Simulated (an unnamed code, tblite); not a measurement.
Series WF5X: gap (eV) at several levels, gas phase, relaxed structures; the unnamed code, xTB through tblite. Core potentials for W in the def2 sets, no spin–orbit coupling. Names give formal oxidation states. The structures are stationary points that may keep the symmetry of their start.

```tsv
species	state	geometry	GFN1-xTB	GFN2-xTB	PBE-D4/def2-TZVP	PBE-D4/def2-TZVPD	r2SCAN-D4/def2-TZVP	PBE0-D4/def2-TZVPD
W(OH)F5 (WOF5H)	singlet	B3LYP-D4/def2-SVP	6.24	6.45	4.89	4.88	5.31	7.37
W(OMe)F5 (CH3F5OW)	singlet	r2SCAN-D4/def2-SVP	5.68	5.00	4.25	4.23	4.58	6.47
```

**Question.** Estimate the rows for W(SH)F5 (HWSF5) (singlet, PBE-D4/def2-SVP geometry).

**Answer.** 
```
        species    state         geometry  GFN1-xTB  GFN2-xTB  PBE-D4/def2-TZVP  PBE-D4/def2-TZVPD  r2SCAN-D4/def2-TZVP  PBE0-D4/def2-TZVPD
W(SH)F5 (HWSF5)  singlet  PBE-D4/def2-SVP      3.07      3.49              2.35               2.34                 2.62                4.21
```

Over the 3 species that have every level, the mean is 5.00 at GFN1-xTB, 4.98 at GFN2-xTB, 3.83 at PBE-D4/def2-TZVP, 3.82 at PBE-D4/def2-TZVPD, 4.17 at r2SCAN-D4/def2-TZVP, 6.02 at PBE0-D4/def2-TZVPD. Orbital gaps grow with the share of exact exchange and aren't one observable across functionals.

The unnamed code was a development build.
